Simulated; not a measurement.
Basis sets compared for AlCl2(CN) (AlCNCl₂). Charge 0, multiplicity 1. Geometry r2SCAN-D4/def2-SVP. The program on 4 threads of Arm Neoverse V1 on a shared host; times are rough, and most runs start from earlier orbitals.

```xyz
5

Al   -0.207   -0.548    0.116
Cl    0.975   -1.863    1.205
Cl   -2.089   -1.081   -0.582
C     0.459    1.211   -0.256
N     0.863    2.281   -0.482
```

B3LYP takes the VWN-RPA correlation.

Binding counts from free atoms (Al doublet, Cl doublet, C triplet, N quartet) in the same basis, without a counterpoise term.

| level | functions | energy (Eh) | HOMO (eV) | LUMO (eV) | binding per atom (eV) | wall time |
| --- | --- | --- | --- | --- | --- | --- |
| HF/6-31G | 57 | -1253.2205 | -13.38 | 0.09 | 2.27 | 0.25 s |
| HF/def2-TZVP | 173 | -1253.4665 | -13.09 | 0.66 | 2.96 | 1.2 s |
| PBE-D4/def2-SVP | 82 | -1254.7688 | -8.27 | -3.01 | 4.44 | 0.65 s |
| PBE-D4/def2-TZVP | 173 | -1255.2824 | -8.45 | -3.18 | 4.41 | 1.2 s |
| r2SCAN-D4/def2-TZVP | 173 | -1255.7649 | -8.81 | -2.96 | 4.28 | 3 s |
| B3LYP-D4/6-31G | 57 | -1255.7283 | -9.69 | -2.94 | 3.66 | 0.65 s |
| B3LYP-D4/def2-TZVP | 173 | -1255.9594 | -9.57 | -2.58 | 4.21 | 1.8 s |
| PBE0-D4/def2-SVP | 82 | -1254.8677 | -9.74 | -2.26 | 4.28 | 0.9 s |
| PBE0-D4/def2-TZVP (with forces) | 173 | -1255.3759 | -9.87 | -2.38 | 4.26 | 2.7 s |

Q: Estimate the rows for PBE-D4/def2-TZVPD, r2SCAN-D4/def2-TZVPD, PBE0-D4/def2-TZVPD.

A: 
| level | functions | energy (Eh) | HOMO (eV) | LUMO (eV) | binding per atom (eV) | wall time |
| --- | --- | --- | --- | --- | --- | --- |
| PBE-D4/def2-TZVPD | 209 | -1255.2839 | -8.49 | -3.24 | 4.40 | 1.9 s |
| r2SCAN-D4/def2-TZVPD | 209 | -1255.7658 | -8.83 | -3.00 | 4.28 | 4.2 s |
| PBE0-D4/def2-TZVPD | 209 | -1255.3769 | -9.89 | -2.42 | 4.26 | 3 s |
